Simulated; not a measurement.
C2H4ClNOSi can be A, `CO[SiH](Cl)C#N`, or B, `O[SiH](Cl)C1=CN1`.

Isolated molecules relaxed with PBE0-D4/def2-TZVP; ΔE leaves out vibrations. CBS: MP2 limit from def2 TZ/QZ plus the TZ coupled-cluster correction, frozen cores. Functionals use def2-TZVPP. B3LYP here is the variant with VWN-RPA as its local correlation; programs differ in this. Each species was taken in one conformer, which may not be the lowest.

Question: Which isomer does CCSD(T)/CBS put lower? Give the gap. (Estimate.)

Answer: The calculation gave: A, by 59.6 kcal/mol.

Question: Give E(B) − E(A) in kcal/mol with B2PLYP, MP2/def2-TZVPP, PBE-D4, r2SCAN-D4, B3LYP, CCSD(T)/def2-TZVPP, PBE0-D4. (Best estimate.)

Answer: Computed: B2PLYP 62.5, MP2/def2-TZVPP 62.1, PBE-D4 52.8, r2SCAN-D4 56.5, B3LYP 60.7, CCSD(T)/def2-TZVPP 62.3, PBE0-D4 54.6. None reverses the order clearly.

Largest T1 diagnostic: 0.012.

From PBE to PBE0 (25 % exact exchange), in def2-TZVPP and without D4, E(B) − E(A) moves by +1.9 kcal/mol. In def2-TZVPP, CCSD(T) changes the Hartree–Fock value by −10.0 kcal/mol (the triples alone add −1.5 kcal/mol) and MP2 changes it by −10.2 kcal/mol.

Wall-clock times of runs on species here (10 atoms): PBE-D4/def2-TZVPP single point (2 runs), 2.9 to 3.1 s each; CCSD(T)/def2-TZVPP single point (2 runs), 3.8 to 4.1 min each. They ran on 4 threads of Arm Neoverse V1. The hosts were shared, so the times are rough. The program was a development build.
